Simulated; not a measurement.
`BB[O][AlH2]` + `C[SiH3]` → `BB[SiH2]C` + `[OH][AlH2]`  (formal exchange of groups at a B–O bond)

Computed with an electronic-structure code on PBE0-D4/def2-TZVP structures; ΔE is electronic, products minus reactants. CCSD(T)/CBS is the MP2 limit (def2-TZVPP, def2-QZVPP) plus CCSD(T) − MP2 in def2-TZVPP, frozen cores. This one scheme is used for every species. Functionals use def2-TZVPP. HSE06 is defined as in plane-wave codes. One conformer a species, not always the lowest.

`BB[O][AlH2]`:

```xyz
9

B     1.053    1.130    1.345
B     0.693   -0.299    0.549
O    -0.254   -0.458   -0.388
Al   -1.426   -0.729   -1.565
H     1.897    1.886    0.948
H     0.544    1.421    2.392
H     1.354   -1.276    0.855
H    -1.000   -0.519   -3.068
H    -2.861   -1.156   -1.068
```

`C[SiH3]`:

Cartesian coordinates in Å:
```
C 0.868 -0.408 0.235
Si -0.777 0.365 -0.210
H 0.846 -0.808 1.251
H 1.671 0.330 0.177
H 1.109 -1.227 -0.447
H -1.870 -0.641 -0.129
H -0.745 0.907 -1.596
H -1.101 1.482 0.718
```

`BB[SiH2]C`:

Cartesian coordinates in Å:
```
B -1.672 -1.774 -0.414
B -1.196 -0.250 -0.575
Si 0.791 0.060 -0.302
C 1.119 1.479 0.884
H -1.623 -2.569 -1.313
H -1.984 -2.212 0.661
H -1.834 0.729 -0.833
H 1.323 0.384 -1.661
H 1.517 -1.155 0.166
H 0.645 2.396 0.529
H 2.192 1.658 0.980
H 0.724 1.255 1.878
```

`[OH][AlH2]`:

Cartesian coordinates in Å:
```
O -0.138 -0.405 -1.139
Al 0.239 0.240 0.384
H -0.940 -0.890 -1.321
H -0.772 0.047 1.589
H 1.611 1.009 0.488
```

CCSD(T)/CBS gives +126.2 kJ/mol.

(1) Another level gave +117.3 kJ/mol. Which?
A. HSE06/def2-TZVPP
B. SCS-MP2/def2-TZVPP
C. r2SCAN0-D4/def2-TZVPP
D. ωB97X-V/def2-TZVPP

(2) What do rigid-rotor, harmonic-oscillator terms from PBE0-D4/def2-TZVP frequencies (298.15 K, 1 bar) make of the CCSD(T)/CBS value? (Estimate.)

Largest T1 diagnostic among the species: 0.014.

Results:

(1) A. HSE06 117.3, ωB97X-V 127.6, SCS-MP2/def2-TZVPP 138.5, r2SCAN0-D4 123.3 kJ/mol.

(2) The program gave: ΔZPE = +2.1 kJ/mol, ΔH = +128.9 kJ/mol, ΔS = 14 J/(mol·K), ΔG = +124.8 kJ/mol. Modes under 50 cm⁻¹ make the entropy rough.

Leaving LDA and LC-ωPBE aside and taking each functional with its dispersion term where it has one, the values, not all of them listed here, spread over 31.7 kJ/mol, from revPBE-D4 to BHLYP-D4. From PBE to PBE0 (25 % exact exchange), in def2-TZVPP and without D4, ΔE moves by +8.0 kJ/mol.

CCSD(T)/CBS has its own doubt, a few kJ/mol and more with outer-core shells, so smaller differences from it don't rank the levels.

Wall-clock times of runs on species here (5 to 12 atoms): revPBE-D4/def2-TZVPP single point (4 runs), 0.5 to 3.2 s each; PBE-D4/def2-TZVPP single point (4 runs), 0.7 to 4 s each; BHLYP-D4/def2-TZVPP single point (4 runs), 0.7 to 4.4 s each; PBE0-D4/def2-TZVP relaxation (4 runs), 2.9 s to 1.8 min each; CCSD(T)/def2-TZVPP single point (4 runs), 2.9 s to 10 min each; PBE0-D4/def2-TZVP vibrational analysis (4 runs), 18 s to 3.5 min each. They ran on 2 to 4 threads of Arm Neoverse V1 or Arm Neoverse V2 (where recorded). Some hosts were shared, so the times are rough. The program was a development build.
